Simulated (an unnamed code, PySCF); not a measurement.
Gas-phase reaction in SMILES: [SiH3]CC[SiH3] -> 2 [CH2][SiH3] (the C-C bond at the site shown breaks; other sites are not compared here)
Geometries: B3LYP-D3(BJ)/def2-TZVP minima from the unnamed code, one conformer each, not searched for the lowest. Frequencies are from the unnamed code or PySCF.

Property: bond dissociation energy (enthalpy at 298 K, with B3LYP-D3(BJ) rigid-rotor harmonic-oscillator terms), in kcal/mol. Correlated levels leave the core frozen unless marked. Open shells are spin-unrestricted. No spin-orbit coupling. Non-relativistic. CBS marks a two-point X^-3 extrapolation of the correlation energy; Hartree-Fock from the larger set. The bracket is a focal-point correction in the basis named.

```
level                                                                 program  bond dissociation energy (kcal/mol)
-------------------------------------------------------------  --------------  -----------------------------------
HF/cc-pwCVTZ                                                          unnamed                                 48.5
BLYP-D3(BJ)/def2-TZVPD                                        unnamed + dftd3                                 77.4
BLYP-D4/def2-TZVPD                                            unnamed + dftd4                                 77.6
revPBE-D3(BJ)/def2-TZVPD                                      unnamed + dftd3                                 79.4
r2SCAN/def2-TZVPD                                                     unnamed                                 74.0
B3LYP-D3(BJ)/def2-TZVPD                                       unnamed + dftd3                                 78.4
B3LYP-D4/def2-TZVPD                                           unnamed + dftd4                                 78.2
B3LYP/def2-TZVPD                                                      unnamed                                 74.1
PBE0-D3(BJ)/def2-TZVP                                         unnamed + dftd3                                 81.6
PBE0-D4/def2-TZVP                                             unnamed + dftd4                                 81.5
BHLYP-D4/def2-TZVPD                                           unnamed + dftd4                                 75.5
r2SCANh-D4/def2-TZVPD                                         unnamed + dftd4                                 74.7
r2SCAN0/def2-TZVPD                                                    unnamed                                 73.7
HSE06-D4/def2-TZVPD                                           unnamed + dftd4                                 81.5
CAM-B3LYP-D3(BJ)/def2-TZVPD                                   unnamed + dftd3                                 79.3
CCSD/6-31G*                                                           unnamed                                 78.3
CCSD/cc-pV(D+d)Z                                                      unnamed                                 77.5
CCSD(T)/6-31G*                                                        unnamed                                 80.7
CCSD(T)/cc-pV(D+d)Z                                                   unnamed                                 80.1
RI-MP2/CBS(cc-pV(T+d)Z,cc-pV(Q+d)Z)+[CCSD(T)-MP2]/cc-pV(D+d)Z         unnamed                                 83.9
RI-MP2/CBS(cc-pV(T+d)Z,cc-pV(Q+d)Z)+[CCSD(T)-MP2]/cc-pV(T+d)Z         unnamed                                 83.6
```
